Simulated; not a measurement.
A geometry optimisation was started from the structure below. Ge(Me)4 (intended: SMILES [CH3][Ge]([CH3])([CH3])[CH3]), torsions set: C1-Ge2-C3-H9 = 90 deg, C1-Ge2-C4-H12 = -60 deg.

```xyz
17

C     -0.2048    -1.0613    -1.6656
Ge     0.0023     0.0003     0.0012
C     -0.0768     1.9403    -0.4333
C     -1.4700    -0.4526     1.2601
C      1.7520    -0.4274     0.8409
H     -1.1527    -0.8399    -2.1495
H     -0.1752    -2.1270    -1.4503
H      0.5941    -0.8346    -2.3661
H     -1.1003     2.3065    -0.3853
H      0.3013     2.1258    -1.4366
H      0.5219     2.5187     0.2681
H     -2.4346    -0.2262     0.8137
H     -1.4517    -1.5087     1.5093
H     -1.3817     0.1150     2.1822
H      1.8424    -1.4939     1.0218
H      2.5731    -0.1241     0.1983
H      1.8605     0.0890     1.7912
```
Charge 0, spin multiplicity 1.

Level of theory: PBE0/def2-TZVP, restricted.

After 10 energy evaluations the energy has fallen by 1.17 kcal/mol and the intended bonds are there. The end point (Td): minimum. The set torsions now read 60, -60°.

Final geometry:
```xyz
17

C     -0.2488    -1.0419    -1.6423
Ge     0.0001    -0.0001     0.0000
C     -0.0749     1.9131    -0.4222
C     -1.4203    -0.4434     1.2768
C      1.7440    -0.4277     0.7877
H     -1.2146    -0.8168    -2.0994
H     -0.2131    -2.1123    -1.4292
H      0.5343    -0.8118    -2.3676
H     -1.0399     2.1735    -0.8619
H      0.7085     2.1820    -1.1338
H      0.0625     2.5129     0.4800
H     -2.4019    -0.2148     0.8568
H     -1.3953    -1.5057     1.5281
H     -1.3020     0.1286     2.1994
H      1.8079    -1.4907     1.0292
H      2.5508    -0.1864     0.0926
H      1.9026     0.1413     1.7060
```

Bonds are judged by distance (1.2 times the sum of covalent radii, 1.32 for bridging hydrogen, 1.5 where pieces are held stiffly; atoms across a flat four-ring of two O, N, S or halogen bridges, and doubly bridged s-block atoms, are not joined).

The first relaxation and Hessian took very roughly 30 core-minutes.
